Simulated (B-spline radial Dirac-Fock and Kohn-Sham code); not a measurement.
# The free thorium atom: differential elastic cross section for positrons at 824 eV

Calculated with a radial finite-basis atomic code, using relativistic (Dirac) partial waves in the static field of the Dirac-Fock atom, without polarisation or absorption potentials.

```csv
θ (°),dσ/dΩ (Å²/sr)
0,127
1,121
2,104
3,82.5
5,43.9
7,21.7
10,8.36
15,2.58
20,1.15
25,0.633
30,0.386
40,0.175
50,0.0961
60,0.0595
70,0.0402
80,0.0290
90,0.0220
100,0.0174
110,0.0143
120,0.0121
130,0.0106
140,0.00951
150,0.00876
160,0.00826
170,0.00798
180,0.00789
```

The total elastic cross section is 4.81 Å², the first transport cross section 0.347 Å² and the second, weighted with (3/2) sin²θ, 0.654 Å². The mean deflection is ⟨1 − cos θ⟩ = 0.0722, and 1.7 % of the collisions scatter beyond 90°.
